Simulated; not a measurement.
Reactions of `CB(Cl)[SiH2]O`.

Computed with an electronic-structure code on PBE0-D4/def2-TZVP structures; ΔE is electronic, products minus reactants. CCSD(T)/CBS is the MP2 limit (def2-TZVPP, def2-QZVPP) plus CCSD(T) − MP2 in def2-TZVPP, frozen cores. This one scheme is used for every species. DFT in def2-TZVPP. For Ga outer-core shells are correlated without core-valence functions, which leaves a few kJ/mol of doubt a bond. Scalar relativity is left out up to krypton. Each species was taken in one conformer, which may not be the lowest.

```csv
reaction,CCSD/CBS(def2) (eV),MP2/CBS(def2) (eV),ωB97X-V (eV),CCSD(T)/CBS(def2) (eV)
`CB(Cl)[SiH2]O` + `O[SiH](O)S` → `O[SiH2]S[SiH](O)O` + `CBCl`,-1.11,-1.24,-1.11,-1.13
`CB(Cl)[SiH2]O` → `CBCl` + `O[SiH]`,1.62,1.77,1.74,1.65
`CB(Cl)[SiH2]O` + `NCF` → `NC(F)[SiH2]O` + `CBCl`,-0.01,-0.03,-0.02,0.00
`CB(Cl)[SiH2]O` + H₂ → `CB[SiH2]O` + HCl,0.82,0.98,0.86,0.89
`CB(Cl)[SiH2]O` + `C[O][GaH][CH3]` → `CB[SiH2]O` + `C[O][Ga]([CH3])[Cl]`,-0.27,-0.22,-0.23,-0.23
`CB(Cl)[SiH2]O` + H–F → `CB(F)[SiH2]O` + HCl,-0.40,-0.28,-0.46,-0.36
`CB(Cl)[SiH2]O` + NH₃ → `CB(N)[SiH2]O` + HCl,-0.36,-0.33,-0.37,-0.36
`CB(Cl)[SiH2]O` + `N[SiH](O)Cl` → `O[SiH2]N[SiH](O)Cl` + `CBCl`,-1.03,-1.08,-1.00,-1.02
`CB(Cl)[SiH2]O` + H–F → `O[SiH2]B(F)Cl` + CH₄,-1.40,-1.36,-1.49,-1.39
`CB(Cl)[SiH2]O` + HCl → `CB(Cl)Cl` + `O[SiH3]`,-1.15,-1.25,-1.16,-1.15
```

Largest T1 diagnostic: 0.016, for `O[SiH]`.

Wall-clock times of runs on species here (2 to 13 atoms): PBE0-D4/def2-TZVPP single point (22 runs), 0.05 to 4.3 s each on 2 to 4 threads, plus one NVIDIA H100 GPU for 2 of the runs; PBE0-D4/def2-TZVP vibrational analysis (16 runs), 0.15 s to 2.8 min each on 2 to 4 threads. They ran on various AMD EPYC and Arm Neoverse processors (where recorded). Some hosts and some GPUs were shared, and the program was a development build.
